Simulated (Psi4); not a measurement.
C$_{2}$H$_{10}$Al$_{2}$, singlet, at a GFN2-xTB geometry (such geometries of metal compounds can be far from the true shape).

Input for Psi4:
```
memory 2 GB

molecule {
0 1
Al    1.28736537   -0.01642584    0.22825477
Al   -1.29083694    0.01525372    0.20781473
C     0.02296813    1.65687461   -0.32912975
H     0.89539828    2.29703449   -0.10511443
H    -0.83691170    2.31832018   -0.11884823
H     0.03035899    1.54625732   -1.43281829
H     1.69750573   -0.02562045    1.72313156
H     2.40877121   -0.02718069   -0.84858799
C    -0.01765425   -1.65508046   -0.33835543
H    -0.89351296   -2.29639794   -0.13170284
H     0.83879701   -2.31768363   -0.11796905
H    -0.00747711   -1.53853160   -1.44141118
H    -1.72472561    0.01643009    1.69600003
H    -2.39495672    0.03184494   -0.88667205
}

set {
  basis sto-3g
  freeze_core true
  mp2_type conv
  scf_type pk
  puream true
  d_convergence 1e-8
}

energy('ccsd(t)')
print_variables()
```

Problem. Predict the nuclear repulsion energy from CCSD(T)/STO-3G (Psi4 1.11).

Solution. 210.8965 Eh

Problem. What is the computed MP2 correlation energy (CCSD(T)/STO-3G)?

Solution. -0.1856 Eh

Problem. What is the computed coupled-cluster correlation energy (without the perturbative part) (CCSD(T)/STO-3G)?

Solution. -0.2476 Eh

Problem. What number of basis functions does CCSD(T)/STO-3G give?

Solution. 38

Problem. What total energy does CCSD(T)/STO-3G give?

Solution. -558.875951 Ha
